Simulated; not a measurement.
Eu14+, 49 electrons, occupied as [Kr] 4d10 4f2 5s1. Calculated with a radial shooting solver on a logarithmic mesh with Libxc functionals: scalar-relativistic Kohn-Sham, LDA (Slater exchange, Perdew-Zunger correlation), spin-polarised, spherical densities, finite nucleus; open shells are filled with parallel spins first (spin-orbit coupling, left out, can overturn this in heavy ions); Fermi nuclear charge, rms radius 5.1115 fm.

Normalised radial functions P(r) = r R(r), r in bohr:

r,4p down
0.0007966,0.0017
0.001037,0.0027
0.001351,0.0042
0.001773,0.0068
0.002309,0.0106
0.003006,0.0167
0.003914,0.0261
0.005138,0.0412
0.00669,0.0638
0.008711,0.0975
0.01134,0.1466
0.01489,0.2175
0.01939,0.3081
0.02525,0.4163
0.03287,0.5259
0.04315,0.6026
0.05618,0.5830
0.07316,0.4049
0.09526,0.0374
0.125,-0.4631
0.1628,-0.8414
0.212,-0.8102
0.2761,-0.2155
0.3595,0.7124
0.4718,1.4284
0.6144,1.4624
0.8,0.9712
1.042,0.4199
1.367,0.1051
1.78,0.0146
2.318,0.0009
3.019,0.0000

4p down: eigenvalue -535.58 eV, 2 radial nodes at r = 0.0974, 0.295 bohr, <r> = 0.583 bohr, 90 % of the charge inside 0.843 bohr.

The calculation behind this took 0.27 s of wall time on one thread (processor not recorded).
